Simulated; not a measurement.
Values are calculated unless marked as measured or tabulated.
All-electron atom: Bh+ in [Rn] 5f14 6d4 7s2. Level of theory: non-relativistic Kohn-Sham, exchange-only PBE, spin-polarised, spherical densities, point nucleus; open shells are filled with parallel spins first (spin-orbit coupling, left out, can overturn this in heavy ions); relativity is left out, which matters for an element this heavy (a radial shooting solver on a logarithmic mesh with Libxc functionals).

Normalised radial functions P(r) = r R(r), r in bohr:

r           5f up
0.002324   0.0000
0.003201   0.0000
0.004408   0.0000
0.006071   0.0001
0.00836    0.0002
0.01151    0.0006
0.01586    0.0018
0.02183    0.0056
0.03007    0.0164
0.04141    0.0447
0.05702    0.1108
0.07853    0.2422
0.1081     0.4475
0.1489     0.6548
0.2051     0.6682
0.2824     0.2751
0.389     -0.4677
0.5357    -1.1127
0.7377    -1.2223
1.016     -0.8689
1.399     -0.4308
1.927     -0.1467
2.653     -0.0319
3.654     -0.0039
5.032     -0.0002
6.929     0.0000
9.542     0.0000

5f up: eigenvalue -61.232 eV, 1 radial node at r = 0.321 bohr, <r> = 0.790 bohr, 90 % of the charge inside 1.20 bohr.

Cost: the calculation behind this took 0.26 s of wall time on one thread (processor not recorded).
